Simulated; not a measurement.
Results of a calculation; reference values are marked as such.
Lu3+, configuration [Xe] 4f14. Code: a radial shooting solver on a logarithmic mesh with Libxc functionals. Model: scalar-relativistic Kohn-Sham, XLYP, spin-unpolarised, spherical densities, finite nucleus; Fermi nuclear charge, rms radius 5.37 fm.

Unscreened Slater integrals over Kohn-Sham orbitals (hartree).

integral,value
"F0(4f,4f)",1.3058
"F2(4f,4f)",0.61182
"F4(4f,4f)",0.38217
"F6(4f,4f)",0.27448
"F0(4f,5p)",0.79313
"F2(4f,5p)",0.26281
"G2(4f,5p)",0.13415
"G4(4f,5p)",0.10343
"F0(4f,5s)",0.90127
"G3(4f,5s)",0.16159
"F0(4f,4d)",1.4506
"F2(4f,4d)",0.69005
"F4(4f,4d)",0.43927
"G1(4f,4d)",0.80615
"G3(4f,4d)",0.50724
"G5(4f,4d)",0.35887
"F0(5p,5p)",0.65629
"F2(5p,5p)",0.35317
"F0(5p,5s)",0.70575
"G1(5p,5s)",0.46873
"F0(5p,4d)",0.82613
"F2(5p,4d)",0.22186
"G1(5p,4d)",0.059861
"G3(5p,4d)",0.058367
"F0(5s,5s)",0.77175
"F0(5s,4d)",0.94909
"G2(5s,4d)",0.096365
"F0(4d,4d)",1.6447
"F2(4d,4d)",0.83449
"F4(4d,4d)",0.55813

The calculation behind this took 0.18 s on one thread (processor not recorded).
